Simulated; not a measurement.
The numbers below are computed, except where a source is named.
Coulomb parameter of the 5f shell of the fermium ion Fm+ in the model configuration [Rn] 5f11 6d1 7s1, as a second difference U = [E(n + 0.25) + E(n - 0.25) - 2 E(n)] / (0.25)^2 with all orbitals relaxed. "Bare": the charge of the atom changes with n. "Screened": the 6d shell takes up the change at fixed total charge, which measures U(5f,5f) + U(6d,6d) - 2 U(5f,6d). Level of theory: scalar-relativistic Kohn-Sham, BLYP, spin-unpolarised, spherical densities, finite nucleus; Fermi nuclear charge, rms radius 5.89 fm (estimated from 0.836 A^(1/3) + 0.57 fm) (a radial shooting solver on a logarithmic mesh with Libxc functionals).

case	configuration	E - E(n) (eV)
start	[Rn] 5f11 6d1 7s1	0.000
bare +0.25	[Rn] 5f11.25 6d1 7s1	-3.665
bare -0.25	[Rn] 5f10.75 6d1 7s1	4.487
screened +0.25	[Rn] 5f11.25 6d0.75 7s1	-2.075
screened -0.25	[Rn] 5f10.75 6d1.25 7s1	2.285

U(bare) = 13.160 eV, U(screened by 6d) = 3.370 eV, against the Slater integral F0(5f,5f) = 23.136 eV with frozen orbitals.

Run times: 5 timed runs behind this took 0.2 to 0.23 s of wall time each (median 0.22 s), on one thread (processor not recorded).
